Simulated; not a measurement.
Neutral protactinium inside a hard spherical wall (all orbitals vanish at R), configuration held at [Rn] 5f2 6d1 7s2 and not refilled when levels cross. Calculated with a radial shooting solver on a logarithmic mesh with Libxc functionals: scalar-relativistic Kohn-Sham, PBE, spin-polarised, spherical densities, finite nucleus; open shells are filled with parallel spins first (spin-orbit coupling, left out, can overturn this in heavy ions); Fermi nuclear charge, rms radius 5.6995 fm. Eigenvalues in eV for spin up, with the zero of energy where the potential of the charges vanishes at infinity; a dash marks a level that is unbound or too diffuse for the functional's potential to be trusted. A positive occupied level is held by the wall or, in an anion where self-interaction has pushed it up, behind a barrier. The pressure on the wall is -dE/dV.

R (bohr)  E (hartree)  kinetic (hartree)    e(6p)   e(7s)   e(5f)   e(6d)  e(7p, empty)  e(7d, empty)  pressure (GPa)
free      -27190.6171          31795.253  -22.868  -4.380  -2.806  -2.689        -1.271             -               0
12        -27190.6167          31795.258  -22.833  -4.353  -2.771  -2.658        -1.162         1.819         0.00659
8         -27190.5963          31795.402  -22.151  -3.754  -2.085  -2.051         0.137         6.005           0.732
7         -27190.5625          31795.591  -21.487  -3.035  -1.405  -1.419         1.473         9.079            2.52
5         -27190.2070          31797.195  -18.156   2.460   2.234   2.436        10.576        25.392            41.7
4         -27189.2868          31801.116  -13.417  13.646   7.706   9.037        27.004        49.557             251
3.5       -27187.9893          31806.464   -8.319  27.128  13.407  16.489        45.163        73.824             722
3         -27184.9815          31818.136    1.552  54.116  23.512  31.029        79.209        116.61            2370
2.5       -27177.2738          31845.791   23.179  111.90  42.424  62.327        148.15        198.55            9190
2         -27154.4028          31922.703   80.275  249.57  82.558  139.56        305.17        375.36           46200
1.5       -27068.3640          32189.470   273.02  643.43  190.95  369.47        736.28        834.74          347000

Time and hardware: 11 timed runs behind this took 0.24 to 0.27 s of wall time each (median 0.25 s), on one thread (processor not recorded).
